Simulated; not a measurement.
`CB[CH2][SbH2]` + H₂O → `CBO` + `[CH3][SbH2]`  (formal hydrolysis of a B–C bond)

Calculated with an electronic-structure code (gas phase, PBE0-D4/def2-TZVP geometries, no zero-point term in ΔE). CCSD(T)/CBS is the MP2 limit (def2-TZVPP, def2-QZVPP) plus CCSD(T) − MP2 in def2-TZVPP, frozen cores. This one scheme is used for every species. Functionals use def2-TZVPP. B3LYP here is the variant with VWN-RPA as its local correlation; programs differ in this. Elements past krypton have def2 core potentials. For Sb outer-core shells are correlated without core-valence functions, which leaves a few kJ/mol of doubt a bond. One conformer a species, not always the lowest.

| species | B3LYP energy (Eh) |
| --- | --- |
| `CB[CH2][SbH2]` | -346.25217 |
| H₂O | -76.46667 |
| `CBO` | -141.31203 |
| `[CH3][SbH2]` | -281.45411 |

Question: Work out ΔE.

Answer: ΔE = (-141.31203) + (-281.45411) − (-346.25217) − (-76.46667) = -0.04730 Eh = -124.2 kJ/mol. CCSD(T)/CBS gives -100.9 kJ/mol.

Largest T1 diagnostic among the species: 0.013.

In def2-TZVPP, CCSD(T) changes the Hartree–Fock value by +28.8 kJ/mol (the triples alone add +4.1 kJ/mol) and MP2 changes it by +34.3 kJ/mol. The D4 term adds +12.0 kJ/mol with B3LYP and +6.7 kJ/mol with PBE0; it sums over pairs of atoms, weighted by their polarisabilities, and B3LYP, whose exchange is more repulsive, gets the larger term.

Wall-clock times of runs on species here (3 to 8 atoms): CCSD(T)/def2-QZVPP single point, 1.4 s; PBE0-D4/def2-TZVP vibrational analysis (3 runs), 0.8 to 39 s each. They ran on 2 threads (processor not recorded). The program was a development build.
